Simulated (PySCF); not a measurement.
# Removing an electron from `[O+]#[C-]->[Ag][N]=C=S`

C₂AgNOS (singlet state).
Bonds: Ag1–C2, Ag1–N4, C2–O3, N4–C5, C5–S6.

Level: CAM-B3LYP/def2-SVPD (PySCF). Frontier orbitals with their largest atomic shares (Löwdin; up to four atoms above 4 %):

| orbital | ε (eV) | main atoms |
| --- | --- | --- |
| HOMO−3 | -11.62 | C5 34 %, N4 33 %, S6 16 %, Ag1 15 % |
| HOMO−2 | -10.96 | Ag1 72 %, N4 13 %, C2 7 % |
| HOMO−1 | -7.49 | ? |
| HOMO | -7.49 | ? |
| LUMO | -2.00 | C2 43 %, O3 29 %, Ag1 23 % |
| LUMO+1 | -2.00 | C2 43 %, O3 29 %, Ag1 23 % |
| LUMO+2 | 0.45 | Ag1 80 %, C2 8 %, N4 4 % |

What vertical ionisation energy does ΔSCF give, and how far is −ε(HOMO) from it?

ΔSCF: 8.32 eV (803 kJ/mol; threshold wavelength 149 nm); ⟨S²⟩ of the doublet left behind is 0.777, against 0.75 for a pure doublet. −ε(HOMO) is 7.49 eV, 0.83 eV below it. In exact Kohn–Sham theory the two would be equal; CAM-B3LYP (range-separated hybrid) falls short of its own ΔSCF value by 10 %.

On which atoms does the HOMO lie?

HOMO: S6 58 %, N4 20 %, C5 19 %; HOMO−1: S6 58 %, N4 20 %, C5 19 %. These 2 orbitals lie within 0.02 eV of one another; within a degenerate set any mixture serves as well, and the shares of a single orbital can change with the mixture. The HOMO−2 lies 3.47 eV lower.

And the vertical electron affinity, the fundamental gap, Mulliken's electronegativity and the hardness (with the factor ½)?

EA = 1.13 eV by ΔSCF (−ε(LUMO) = 2.00 eV). IE − EA = 7.19 eV against an orbital gap of 5.49 eV; (IE + EA)/2 = 4.72 eV; (IE − EA)/2 = 3.60 eV.

What total energies stand behind the ΔSCF value?

E(N) = -750.97829 Eh and E(N − 1) = -750.67250 Eh at the same geometry, 0.30579 Eh apart. With one more electron, E(N + 1) = -751.01991 Eh.

How many of the 10 lowest singlet excitations (vertical TDDFT, same level) lie below the ionisation energy?

All 10; they run from 3.44 to 5.56 eV.

What kinetic energy would electrons from this vertical process carry with He I light (21.218 eV)?

21.22 − 8.32 = 12.90 eV.

Isolated species at its PBE0-D3(BJ)/def2-SVP geometry, gas phase. Atoms past krypton carry effective core potentials; spin–orbit coupling is left out.

Cost: the TDDFT CAM-B3LYP/def2-SVPD run behind this (6 atoms in its input) took 20 s of wall time on one thread (processor not recorded).
